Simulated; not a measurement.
Reaction (ligand exchange at the In–O bond): `C[O][In]([F])[F]` + `CCO` → `CC[O][In]([F])[F]` + CH₃OH

Isolated molecules relaxed with PBE0-D4/def2-TZVP; ΔE leaves out vibrations. CBS: MP2 limit from def2 TZ/QZ plus the TZ coupled-cluster correction, frozen cores. This one scheme is used for every species. Functionals use def2-TZVPP. HSE06 is defined as in plane-wave codes. def2 core potentials past Kr. For In outer-core shells are correlated without core-valence functions, which leaves a few kJ/mol of doubt a bond. Each species was taken in one conformer, which may not be the lowest.

Is it downhill or uphill in electronic energy at CCSD(T)/CBS, and by how much? (Best estimate.)

The program gave: Downhill: ΔE = -0.10 eV.

What do these levels give: r2SCANh-D4, r2SCAN0-D4, HSE06-D4, BHLYP-D4, revPBE, PBE0? (Estimate.)

The program gave: r2SCANh-D4 -0.08, r2SCAN0-D4 -0.07, HSE06-D4 -0.07, BHLYP-D4 -0.07, revPBE -0.02, PBE0 -0.05 eV.

Largest T1 diagnostic among the species: 0.017.

The D4 term adds −0.04 eV with B3LYP and −0.02 eV with PBE0; it sums over pairs of atoms, weighted by their polarisabilities, and B3LYP, whose exchange is more repulsive, gets the larger term. In def2-TZVPP, CCSD(T) changes the Hartree–Fock value by −0.07 eV (the triples alone add −0.01 eV) and MP2 changes it by −0.08 eV.

B3LYP here is the variant with VWN-RPA as its local correlation; programs differ in this.

Wall times of runs on species here (6 to 11 atoms): PBE0-D4/def2-TZVPP single point (4 runs), 1.2 to 4 s each; r2SCAN0-D4/def2-TZVPP single point (4 runs), 2.4 to 7 s each; PBE0-D4/def2-TZVP relaxation (4 runs), 6 s to 1.8 min each; CCSD(T)/def2-TZVPP single point (4 runs), 6.5 s to 9.4 min each. They ran on 2 to 4 threads of Arm Neoverse V2 (where recorded). Some hosts were shared, and the program was a development build.
